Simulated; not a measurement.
Reactions of CH₄F₂OSi, SMILES `FCO[SiH2]F`.

Gas-phase electronic energies from the program, PBE0-D4/def2-TZVP geometries. CCSD(T)/CBS adds triple-zeta CCSD(T) − MP2 to the extrapolated MP2 energy (def2 sets, frozen cores). Double bonds are as drawn, so ΔE can hold a change between cis and trans. Elements past krypton have def2 core potentials. For Br, Ge, Sn outer-core shells are correlated without core-valence functions, which leaves a few kJ/mol of doubt a bond. Scalar relativity is left out up to krypton. Each species was taken in one conformer, which may not be the lowest. Close contacts that the SMILES don't draw, and that count in the energies: Al···F 1.96 Å in `F[CH](F)[AlH2]`.

```
                                                             reaction  CCSD/CBS(def2) (kcal/mol)
                        `FCO[SiH2]F` + GeH₄ → `F[SiH2][GeH3]` + `OCF`                       23.5
            `FCO[SiH2]F` + `O[SiH2]SBF` → `O[SiH2]S[SiH2]F` + `FBOCF`                       -7.0
             `FCO[SiH2]F` + `N/C(O)=C\F` → `N[SiH](F)OCF` + `O/C=C\F`                      -30.2
       `FCO[SiH2]F` + `F[CH](F)[AlH2]` → `F[SiH2][AlH2]` + `FCOC(F)F`                       25.8
        `FCO[SiH2]F` + `N[Si](O)(O)F` → `O[Si](O)(F)N[SiH2]F` + `OCF`                        6.5
                    `FCO[SiH2]F` + `C#CCOC` → `FCO[SiH3]` + `C#CCOCF`                       47.4
                  `FCO[SiH2]F` + `BrB1CN1` → `FCO[SiH2]Br` + `FB1CN1`                        1.8
        `FCO[SiH2]F` + `NC(F)O[SiH3]` → `NC(F)O[SiH2]F` + `FCO[SiH3]`                        0.1
     `FCO[SiH2]F` + `[SH][SnH2][Cl]` → `FC[S][SnH2][Cl]` + `O[SiH2]F`                       -2.2
`FCO[SiH2]F` + `OB[SiH]1C[SiH2]1` → `F[SiH2][SiH]1C[SiH2]1` + `OBOCF`                       -9.4
```

Q: Give the CCSD(T)/CBS values in the same order. (Estimate.)

A: the program gave: 23.0, -7.1, -30.0, 26.4, 6.1, 46.8, 2.0, 0.1, -3.0, -9.5 kcal/mol.

Largest T1 diagnostic: 0.015, for `OB[SiH]1C[SiH2]1`.

Wall times of runs on species here (5 to 12 atoms): PBE0-D4/def2-TZVP relaxation (29 runs), 2.5 s to 2.4 min each on 2 to 4 threads, plus one NVIDIA H100 GPU for one of the runs; PBE0-D4/def2-TZVP vibrational analysis (20 runs), 17 s to 2.9 min each on 2 to 4 threads. They ran on various AMD EPYC, Arm Neoverse and Intel Xeon processors (where recorded). Some hosts and some GPUs were shared, so the times are rough. The program was a development build.
